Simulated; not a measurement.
CH$_{6}$ClInO (SMILES CO.[Cl][InH2]), singlet, at a GFN2-xTB geometry (such geometries of metal compounds can be far from the true shape) (all electrons, no relativity), with bond 9-5 at 1.8 times its length; CASSCF(4,4)/STO-3G.

Here is a job for the program.
Input:
```yaml
crystal:
  periodic: [false, false, false]
  atoms:
    - {symbol: In, position_ang: [0.73893753, -0.00637565, 0.18461598]}
    - {symbol: H, position_ang: [0.84035069, 0.66804103, 1.73379215]}
    - {symbol: H, position_ang: [1.92729447, 0.24151157, -0.99624454]}
    - {symbol: Cl, position_ang: [-0.71206547, -1.76669623, -0.12873238]}
    - {symbol: C, position_ang: [-2.03376252, 1.72527408, -0.03659461]}
    - {symbol: O, position_ang: [-0.82829906, 1.56386235, -0.77667124]}
    - {symbol: H, position_ang: [-2.64273662, 2.51715147, -0.48081073]}
    - {symbol: H, position_ang: [-1.74429786, 2.01126192, 0.97435088]}
    - {symbol: H, position_ang: [-3.05791315, 0.04672159, 0.04319512]}
    - {symbol: H, position_ang: [-1.05173407, 1.25298883, -1.66361612]}
basis:
  gaussian:
    orbitals: STO-3G
hamiltonian:
  xc: hf
magnetization: {spin_polarized: false}
correlation: {active_space: {window: {electrons: 4, orbitals: 4}}}
```

### Question
Write the output that the program gives for this input, abridged.

### Answer

```
Functional definition: HF
695 factors; integrals over basis functions are off by at most 4.5e-5 eV
mean field evaluation 1: about -170124.8015 eV, gradient 2.2e1 eV
mean field evaluation 2: about -170124.8918 eV, gradient 2.2e1 eV
mean field evaluation 4: about -170127.7411 eV, gradient 1.9e0 eV
mean field evaluation 8: about -170127.7642 eV, gradient 4.4e-5 eV
mean field -170127.76417260 eV, -6252.0800166027 hartree, gradient 3.1e-6 eV, S^2 0.000000; 0 other end points of the search recorded, 0 dependent functions left out
reference -170127.76417260 eV, -6252.0800166027 hartree; 43, 43 occupied and 9, 9 virtual orbitals, 695 factors
state -170130.69007103 eV, -6252.1875413869 hartree
Total energy: -170130.69007103 eV, -6252.1875413869 hartree
```
